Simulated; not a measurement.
Ideal-gas functions of CH4FGaS, SMILES `FC[S][GaH2]` at 298.15 K and 1 bar, from a frequency run at PBE0-D4/def2-TZVP.

Molar mass 136.83 g/mol, point group C1 (symmetry number 1), electronic degeneracy 1, moments of inertia 71.178, 276.133, 326.193 u Å². Harmonic wavenumbers (cm⁻¹, unscaled): 48, 164, 233, 375, 406, 479, 593, 719, 747, 957, 1057, 1255, 1351, 1480, 1993, 2018, 3076, 3141.

Use S(trans) = R[1.5 ln M + 2.5 ln T − 1.1517]; rotational temperatures θ = 24.2544 K / I; S(rot) = R[ln(√π/σ · √(T³/θAθBθC)) + 1.5]; for each mode x = 1.438777 ν̃/T, S = R[x/(eˣ − 1) − ln(1 − e⁻ˣ)] and H = RT x/(eˣ − 1); 1 cm⁻¹ = 0.0119627 kJ/mol; R = 8.31446 J/(mol·K).

Q: By hand: the entropy, in J/(mol·K).

A: Translation 170.2. Rotation: θ = 0.3408, 0.0878, 0.0744 K, giving 113.7. Vibration, mode by mode: 20.49, 10.47, 7.76, 4.43, 3.94, 2.98, 1.93, 1.19, 1.07, 0.47, 0.31, 0.14, 0.09, 0.05, 0.01, 0.01, 0.00, 0.00, in all 55.3. Electronic 0.0. Sum 339.2 J/(mol·K).

Q: By hand: H − E and G − E in kJ/mol, counted from the electronic energy.

A: Zero-point energy ½ × 20092 × 0.0119627 = 120.2; thermal vibration 8.7; translation, rotation and pV give 4 RT = 9.9. H − E = 138.8 kJ/mol, and G − E = 138.8 − 298.15 × 339.2/1000 = 37.7 kJ/mol.

Vibration gives 16 % of the entropy, 20.5 J/(mol·K) of it from the mode under 150 cm⁻¹: soft modes count most, and the harmonic formula is weakest for them. The sum counts one conformer and one mirror image; others add a mixing term.

Wall times of runs on this molecule (8 atoms): PBE0-D4/def2-TZVP relaxation, 54 s; PBE0-D4/def2-TZVP vibrational analysis, 73 s. They ran on 4 threads of Arm Neoverse V2. The hosts were shared with other jobs. The program was a development build.
